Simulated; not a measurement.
Values are calculated unless marked as measured or tabulated.
Q: All-electron atom: Pa30+ in [Kr] 4d10 4f14 5s1 (the NIST ground configuration). Level of theory: Dirac Kohn-Sham, BLYP, spin-unpolarised, spherical densities, finite nucleus; Fermi nuclear charge, rms radius 5.6995 fm (a radial shooting solver on a logarithmic mesh with Libxc functionals). Some entries of the table are withheld. Estimate them.

| orbital | occ. | eigenvalue (hartree) | r(max) (bohr) | <1/r> (bohr^-1) |
|---|---|---|---|---|
| 1s1/2 | 2 | -4171.792 | 0.008290 | 120.1 |
| 2s1/2 | 2 | -801.7047 | 0.04937 | 30.32 |
| 2p1/2 | 2 | -774.8283 | 0.03531 | 30.30 |
| 2p3/2 | 4 | -641.4413 | 0.04411 | 22.51 |
| 3s1/2 | 2 | -224.4227 | 0.1391 | 11.06 |
| 3p1/2 | 2 | -212.0487 | 0.1288 | 10.98 |
| 3p3/2 | 4 | -181.3054 | 0.1463 | 8.922 |
| 3d3/2 | 4 | -161.3858 | 0.1125 | 8.828 |
| 3d5/2 | 6 | -155.0918 | 0.1172 | 8.407 |
| 4s1/2 | 2 | -78.72444 | 0.3088 | 4.780 |
| 4p1/2 | 2 | -73.11462 | 0.3045 | 4.678 |
| 4p3/2 | 4 | -64.96301 | 0.3379 | 3.977 |
| 4d3/2 | 4 | -55.92125 | 0.3251 | 3.810 |
| 4d5/2 | 6 | -54.38770 | 0.3346 | 3.666 |
| 4f5/2 | 6 | (1) | 0.2830 | (2) |
| 4f7/2 | 8 | (3) | 0.2871 | (4) |
| 5s1/2 | 1 | -37.65541 | 0.6148 | 2.346 |

A: 
(1) 4f5/2 eigenvalue (hartree): -42.52535
(2) 4f5/2 <1/r> (bohr^-1): 3.425
(3) 4f7/2 eigenvalue (hartree): -42.11457
(4) 4f7/2 <1/r> (bohr^-1): 3.372

The run behind this needed 0.13 s of wall time on one thread (processor not recorded).
